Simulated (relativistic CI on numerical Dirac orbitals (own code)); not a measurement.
# Electric-dipole lines of No36+

These numbers are calculated, not measured: Dirac-Coulomb-Breit CI, separate exchange-only KLI orbitals for each configuration, model QED (radiative potential, 1s self-energy scaled to tabulated hydrogen-like ionisation energies), unscaled Slater integrals (own radial code, finite nucleus).

Configuration list (outside the closed core [Kr] 4d10): 4f¹⁴5s²5p⁴, 4f¹⁴5s5p⁵, 4f¹⁴5s²5p³5d, 4f¹⁴5p⁶, 4f¹⁴5s²5p³5f, 4f¹⁴5s5p⁴5d, 4f¹⁴5s²5p³5g, 4f¹⁴5s5p⁴5f, 4f¹³5s²5p⁵, 4f¹⁴5p⁵5d, 4f¹⁴5s²5p²5d5f, 4f¹⁴5s5p³5d², 4f¹⁴5s5p⁴5g, 4f¹⁴5s²5p³6s, 4f¹⁴5s²5p³6p, 4f¹⁴5p⁵5f, 4f¹⁴5p⁵6s, 4f¹⁴5s²5p²5f6s, 4f¹⁴5s5p³5d6s, 4f¹³5s²5p⁴5d, 4f¹⁴5s5p⁴6s, 4f¹⁴5s²5p³6d, 4f¹⁴5s²5p²5d², 4f¹⁴5s²5p5d³, 4f¹⁴5s²5p5d²5f, 4f¹⁴5s5p²5d³, 4f¹⁴5s²5p5d²5g, 4f¹⁴5s5p²5d²5f, 4f¹⁴5p⁴5d², 4f¹⁴5p³5d³, 4f¹⁴5p³5d²5f, 4f¹⁴5p³5d²5g, 4f¹⁴5s²5p²6s², 4f¹⁴5s²5p5d6s², 4f¹⁴5s²5p5f6s², 4f¹⁴5s5p²5d6s², 4f¹⁴5s²5p5g6s², 4f¹⁴5s5p²5f6s². Double excitations out of closed p, d and f shells are left out; levels of such configurations are missing from the list, as are those of other unlisted configurations, and high levels can miss mixing partners. These lack a partner that the ground configuration has and come out too high: 4f¹³5s²5p⁴5d, 4f¹⁴5s5p⁴5g, 4f¹⁴5s²5p³6s, 4f¹⁴5s²5p³6p, 4f¹⁴5s5p⁴6s.

```
λ vac (Å)                   Lower                    Upper   A (s⁻¹)  log gf  S velocity/length
   43.052   4f¹⁴5s²5p³5d ³F°3 [7]   4f¹⁴5s²5p²5d² ³D2 [93]  3.13e+12    0.64               1.01
   43.060   4f¹⁴5s²5p³5d ³F°3 [7]   4f¹⁴5s²5p²5d² ³F3 [92]  4.85e+12    0.98               1.00
   43.122   4f¹⁴5s²5p³5d ³F°4 [9]  4f¹⁴5s²5p²5d² ³D3 [119]  3.63e+12    0.85               1.00
   43.454  4f¹⁴5s²5p³5d ³D°2 [10]  4f¹⁴5s²5p²5d² ¹F3 [121]  3.26e+12    0.81               1.00
   43.469   4f¹⁴5s²5p³5d ³F°4 [9]  4f¹⁴5s²5p²5d² ³F4 [116]  3.98e+12    1.01               0.99
   43.530   4f¹⁴5s²5p³5d ³F°4 [9]  4f¹⁴5s²5p²5d² ³G5 [114]  3.31e+12    1.01               0.99
   43.542      4f¹⁴5s²5p⁴ ³P2 [1]   4f¹⁴5s²5p³5d ³S°1 [26]  4.12e+12    0.55               0.99
   43.645  4f¹⁴5s²5p³5d ³D°3 [11]  4f¹⁴5s²5p²5d² ³F3 [126]  3.57e+12    0.85               1.00
   43.667      4f¹⁴5s²5p⁴ ³P2 [1]   4f¹⁴5s²5p³5d ³P°2 [25]  3.68e+12    0.72               0.99
   43.701      4f¹⁴5s²5p⁴ ¹S0 [2]   4f¹⁴5s²5p³5d ³D°1 [27]  3.68e+12    0.50               0.99
   43.775      4f¹⁴5s²5p⁴ ³P2 [1]   4f¹⁴5s²5p³5d ³D°3 [24]  3.42e+12    0.84               0.99
   44.013  4f¹⁴5s²5p³5d ³D°3 [11]  4f¹⁴5s²5p²5d² ³F4 [124]  3.00e+12    0.89               0.99
   44.201      4f¹⁴5s²5p⁴ ¹D2 [8]   4f¹⁴5s²5p³5d ¹F°3 [88]  2.70e+12    0.74               0.99
   51.212   4f¹⁴5s²5p³5d ³D°2 [3]     4f¹⁴5s5p⁴5d ³G3 [65]  1.07e+12    0.47               0.96
   51.764  4f¹⁴5s²5p²5d² ³F2 [19]  4f¹⁴5s5p³5d² ³G°3 [225]  2.79e+12    0.89               0.94
   62.832   4f¹⁴5s²5p³5d ³F°3 [7]    4f¹⁴5s²5p³5f ³G4 [48]  7.95e+11    0.63               0.97
   68.863   4f¹⁴5s²5p³5d ³F°4 [9]    4f¹⁴5s²5p³5f ³G5 [50]  6.54e+11    0.71               0.96
   69.543  4f¹⁴5s²5p³5d ³D°3 [11]    4f¹⁴5s²5p³5f ³F4 [54]  1.09e+12    0.85               0.96
   71.516      4f¹⁴5s²5p⁴ ¹D2 [8]   4f¹⁴5s²5p³5d ¹F°3 [42]  1.18e+12    0.80               0.99
   72.547      4f¹⁴5s²5p⁴ ³P2 [1]   4f¹⁴5s²5p³5d ³D°3 [11]  9.10e+11    0.70               0.99
```

Terms are leading LS components. Brackets give the number of a level in order of energy, since labels repeat. The list gives strong lines, with weight on those to low levels, among the lowest 400 of 9325 levels, so that lines to higher ones, which can be the strongest, are missing. Levels whose partners in the same complex of configurations lie outside the list can be far off, and so can their lines. Rates are taken at the computed energies, electric ones in the length gauge. A velocity-to-length ratio far from 1 marks an uncertain rate.

At this charge energies of transitions that change n are usually good to better than 1 %, and those within a shell (Δn = 0) to a few per cent.

LS names give the leading component of a level, which can be under half, so a name can repeat, a term be missing and a line seem to break the LS rules.

Run time: the calculation behind this took 11 s of wall time on one thread of Intel Xeon 6975P-C (Granite Rapids). The host was shared with other jobs, which can slow a run.
